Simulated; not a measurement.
Geometry optimisation, RKS B3LYP/6-31G*.

Input file:

```yaml
crystal:
  periodic: [false, false, false]
  atoms:
    - { symbol: O, position_ang: [-1.096, 1.7181, 0.6521] }
    - { symbol: C, position_ang: [-0.5388, 0.8525, 1.1979] }
    - { symbol: C, position_ang: [0.3787, -0.1019, 0.51] }
    - { symbol: F, position_ang: [0.5227, -1.268, 1.2257] }
    - { symbol: Si, position_ang: [0.0466, -0.5053, -1.2595] }
    - { symbol: H, position_ang: [-0.5913, 0.7643, 2.2948] }
    - { symbol: H, position_ang: [1.4387, 0.333, 0.6219] }
    - { symbol: H, position_ang: [-1.2732, -1.0697, -1.4201] }
    - { symbol: H, position_ang: [0.1711, 0.7149, -2.0755] }
    - { symbol: H, position_ang: [1.0246, -1.4889, -1.7443] }
basis:
  gaussian: { orbitals: "6-31G*" }
hamiltonian:
  xc: b3lyp
relax:
  f_tol: 0.015
  max_steps: 40
```

Run as:

```bash
$ dft run input.yaml --threads 1 --pin off --max-ram 2048MiB --backend cpu --events-out ev --progress --plain --runs-dir out
```

**Question.** Where does it end, and by what steps?

**Answer.** The forces met the threshold. After 16 steps the energy has fallen by 0.359 eV; H6 moved furthest, 0.62 Å.

```
step  energy less start (eV)  largest force component (eV/Å)  accepted
   0                  0.0000                           3.413       yes
   1                 -0.2487                           1.313       yes
   2                 -0.2762                           1.533       yes
   3                 -0.2343                           1.362        no
   4                 -0.3347                           0.330       yes
   5                 -0.3445                           0.128       yes
   6                 -0.3514                           0.098       yes
   7                 -0.3548                           0.133       yes
   8                 -0.3512                           0.661        no
   9                 -0.3571                           0.047       yes
  10                 -0.3566                           0.328        no
  11                 -0.3581                           0.022       yes
  12                 -0.3582                           0.078       yes
  13                 -0.3561                           0.357        no
  14                 -0.3584                           0.027       yes
  15                 -0.3584                           0.047       yes
  16                 -0.3585                           0.007       yes
```

```xyz
10
Properties=species:S:1:pos:R:3
O -0.784 1.964 0.771
C -0.517 0.855 1.178
C 0.516 -0.043 0.539
F 0.622 -1.220 1.293
Si 0.036 -0.521 -1.265
H -1.032 0.399 2.052
H 1.488 0.469 0.548
H -1.331 -1.099 -1.244
H 0.078 0.682 -2.130
H 1.007 -1.538 -1.738
```

The run took 4.8 min on 1 CPU thread of a shared host.
